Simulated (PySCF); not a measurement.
# Telling isomers of C$_{6}$H$_{9}$FO$_{2}$ apart by NMR

- σ from GIAO-PBE0/pcSseg-1
- PBE0-D3(BJ)/def2-SVP geometry
- code: PySCF
- no solvent, fast rotation and ring inversion assumed for equivalent nuclei, no relativistic terms, one conformer

Referencing at the same level of theory: TMS for ¹H and ¹³C. Splittings of carbon signals by F and P are missing where no couplings were computed. Where no couplings were computed, multiplicities follow the n + 1 count of equivalent neighbours, and m marks all less simple cases (inequivalent or close neighbours, rings, F or P nearby). Shifts are as computed. Against solution values, carbons near 30 ppm lie about +2 ppm off and those near 130 ppm about +5 ppm. Of 1211 compounds with measured shifts, 218 miss one by over three times the rms of a fit or turn the order of signals round; such compounds aren't used in these exercises.

(1) Tabulate the signals of `CCOC1=C(F)COC1`, `C[C@@H]1OCCC(=O)[C@@H]1F` and their relative energies.

(2) What is the quickest way to tell CCOC1=C(F)COC1 from C[C@@H]1OCCC(=O)[C@@H]1F?

## Answers

(1) 
```tsv
SMILES	carbon types	δC	δH	E rel. (kcal/mol)
CCOC1=C(F)COC1	2×C 3×CH2 1×CH3	136.0, 133.5, 74.2, 72.8, 66.5, 17.0	4.75 (m, 2H), 4.53 (s, 2H), 4.08 (q, 2H), 1.31 (t, 3H)	28.9
C[C@@H]1OCCC(=O)[C@@H]1F	1×C 2×CH 2×CH2 1×CH3	209.8, 96.2, 79.7, 70.1, 42.8, 18.2	4.23 (m, 1H), 3.86 (m, 1H), 3.39 (m, 1H), 3.18 (m, 1H), 3.13 (m, 1H), 1.88 (m, 1H), 1.44 (d, 3H)	0.0
```

Energies are electronic energies at PBE0/pcSseg-1 on these geometries, without zero-point or thermal terms, each for the one conformer computed, which needn't be the lowest.

(2) Both give the same number of carbon signals, but DEPT or the intensities differ. The first has a β carbon of an enol-ether or enamine type C=C (C) at 136.0 ppm, the second a ketone carbonyl carbon (C) at 209.8 ppm. In the proton spectra the most deshielded non-exchanging signals are 4.75 (m, 2H) and 4.23 (m, 1H).

Of two timed runs behind this (PBE0/pcSseg-1 NMR shielding; inputs of 18 atoms), the shorter took 46 s of wall time and the longer 73 s, on one thread of Arm Neoverse N1 or Intel Xeon Platinum 8259CL. The hosts were shared, so the times are rough.
